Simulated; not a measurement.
`OC[CH2][InH2]` + arsine → `[AsH2][InH2]` + ethanol at 600 K and 1 bar (ligand exchange at the In–C bond).

Isolated molecules relaxed with PBE0-D4/def2-TZVP; ΔE leaves out vibrations. CBS: MP2 limit from def2 TZ/QZ plus the TZ coupled-cluster correction, frozen cores. Elements past krypton have def2 core potentials. For As, In outer-core shells are correlated without core-valence functions, which leaves a few kJ/mol of doubt a bond. Scalar relativity is left out up to krypton. One conformer a species, not always the lowest. Close contacts that the SMILES don't draw, and that count in the energies: In···O 2.48 Å in `OC[CH2][InH2]`.

```
        species  CCSD(T)/CBS energy (Eh)  H − E (kJ/mol)  S (J/(mol·K))
`OC[CH2][InH2]`               -345.27060           274.5          429.7
       `[AsH3]`              -2236.79077            81.6          254.3
 `[AsH2][InH2]`              -2427.20683           114.0          377.1
          `CCO`               -154.88256           250.6          328.9
```

H − E and S are ideal-gas, rigid-rotor, harmonic terms from PBE0-D4/def2-TZVP, for one conformer and one mirror image of each species. 1 Eh = 2625.50 kJ/mol, R = 8.31446 J/(mol·K).

By hand: ΔE, ΔH, ΔS and ΔG.

ΔE = (-2427.20683) + (-154.88256) − (-345.27060) − (-2236.79077) = -0.02802 Eh = -73.6 kJ/mol. Δ(H − E) = 114.0 + 250.6 − 274.5 − 81.6 = 8.5, so ΔH = -65.1 kJ/mol. ΔS = 377.1 + 328.9 − 429.7 − 254.3 = 22.0 J/(mol·K). ΔG = -65.1 − 600 × (22.0)/1000 = -78.3 kJ/mol.

By hand: the equilibrium constant, and the temperature at which ΔG would vanish if ΔH and ΔS stayed fixed.

log₁₀ K = −ΔG/(RT ln 10) = 6.8. ΔH and −TΔS have one sign here, so there is no such temperature.

ΔH outweighs TΔS. A doubt of 5 kJ/mol in ΔE shifts log₁₀ K by 0.4 here. Other conformers and mirror images would add mixing entropy, several J/(mol·K) or more a flexible species. These are equilibria of isolated gas molecules and say nothing of rates. Largest T1 diagnostic: 0.013 (customary marks: 0.02 for closed shells, 0.045 for open ones).

Wall-clock times of runs on species here (4 to 11 atoms): PBE0-D4/def2-TZVP relaxation (4 runs), 1.4 to 39 s each; PBE0-D4/def2-TZVP vibrational analysis (4 runs), 4.7 s to 2.3 min each. They ran on 2 to 4 threads of Arm Neoverse V1 or Arm Neoverse V2 (where recorded). Some hosts were shared, so the times are rough. The program was a development build.
